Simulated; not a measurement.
Cu(NCMe)(SMe) (C₃H₆CuNS). The state is a singlet with charge 0. Geometry r2SCAN-D4/def2-SVP, basis def2-TZVP.

```csv
run,HOMO (eV),LUMO (eV)
A,-4.93,-0.94
B,-5.80,0.12
C,-6.16,0.16
D,-4.00,-1.83
E,-7.02,1.10
F,-4.14,-1.64
```

No other spin state of charge 0 was run.

Problem. The runs used BHLYP, CAM-B3LYP, PBE, PBE0, r2SCAN, ωB97M-V. Estimate which is which.

Solution. A PBE0 (25 % exact exchange); B BHLYP (50 % exact exchange); C CAM-B3LYP (range-separated); D PBE (0 % exact exchange); E ωB97M-V (range-separated); F r2SCAN (0 % exact exchange). Exact exchange lowers occupied and raises empty levels; among semilocal functionals meta-GGAs tend to open the gap a little, and such runs are hard to tell apart. The gap grows from 2.16 eV (PBE) to 8.12 eV (ωB97M-V).

Timing: 6 timed runs behind this (inputs of 12 atoms) needed 3.7 to 14 s of wall time each (median 6 s), on 4 threads of Arm Neoverse V1. The hosts were shared, and the program was a development build.
